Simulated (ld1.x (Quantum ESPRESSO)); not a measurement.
Np: excitation energies, all-electron against TM semilocal

ld1.x (Quantum ESPRESSO) 7.5 input, shortened:

```
&input
   title='Np', zed=93., rel=1, dft='PZ', iswitch=3,
   config='[Rn] 5f4 6d2 7s1 7p0'
 /
 &inputp
   pseudotype=1, tm=.true., lloc=3,
   nlcc=.true., rcore=1.55
 /
4
6S  1  0   2.00   0.00  1.85  1.85  0.0
6P  2  1   6.00   0.00  2.50  2.50  0.0
6D  3  2   2.00   0.00  3.35  3.35  0.0
5F  4  3   4.00   0.00  1.90  1.90  0.0
 &test
   configts(1)='5f4 6s2 6p6 6d2 7s1 7p0'
 /
```

Occupied shells without a wave of their own: 7s. They enter only through the test configuration that unscreens the potential, and ld1.x also counts them in the model core charge.

Energies are relative to the spin-unpolarised reference configuration 5f4 6s2 6p6 6d2 7s1 7p0; without spin polarisation the order of configurations can differ from experiment. Spin-polarised rows fill each open shell by Hund’s rule, majority spin first. Not all tests gave a result: 1 of 9 tests not solved or not reliable. Left out of the table: 5f4 6s2 6p6 6d1 7s0 7p1 (solver errors, printed error -2.8 eV).

ld1.x takes every shell without a wave as core, so the model core holds the 7s electrons as well and exchange and correlation see them twice. This cancels in the reference configuration, but the file is broken for other ones, and its errors say nothing about a proper core correction.

| valence configuration | charge | ΔE all-electron (eV) | error AE − PS (meV) |
| --- | --- | --- | --- |
| 5f4 6s2 6p6 6d1 7s2 7p0 | 0 | -2.136 | +284 |
| 5f4 6s2 6p6 6d1 7s1 7p0 | +1 | 4.912 | -55 |
| 5f4 6s2 6p6 6d1 7s0 7p0 | +2 | 17.469 | -753 |
| 5f3 6s2 6p6 6d2 7s2 7p0 | 0 | 1.098 | +504 |
| 5f4 6s2 6p6 6d0 7s0 7p0 | +3 | 36.044 | -1204 |
| 5f3 6s2 6p6 6d1 7s2 7p0 | +1 | 7.627 | +665 |
| 5f4 6s2 6p6 6d2 7s1 7p0 (spin-polarised) | 0 | -3.319 | +1387 |
| 5f4 6s2 6p6 6d1 7s2 7p0 (spin-polarised) | 0 | -4.399 | +1691 |

Levels in the configuration 5f3 6s2 6p6 6d2 7s2 7p0:

```
level  all-electron (eV)  pseudo (eV)
   5f             -7.640       -7.233
   6s            -53.100      -52.805
   6p            -26.287      -26.077
   6d             -3.218       -3.049
   7s             -4.855       -5.126
```

The calculation behind this needed 2.3 s on one thread (processor not recorded).
